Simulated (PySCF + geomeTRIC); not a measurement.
Species: CH3F2Si, SMILES `F[C](F)[SiH3]` (charge 0, multiplicity 2).

Give a relaxed geometry from B3LYP-D3(BJ)/def2-TZVP (PySCF + geomeTRIC).

This is not unique; one that fits is the end point of this relaxation (other conformers can exist; outside a Z-matrix the atoms follow the SMILES, hydrogens last).
Z-matrix (Å, degrees):
```
Si
H 1 1.4757
H 1 1.4758 2 111.90
H 1 1.4847 2 109.78 3 -122.01
C 1 1.8680 2 106.18 4 -122.39
F 5 1.3359 1 121.91 2 44.50
F 5 1.3362 6 109.82 1 -152.42
```
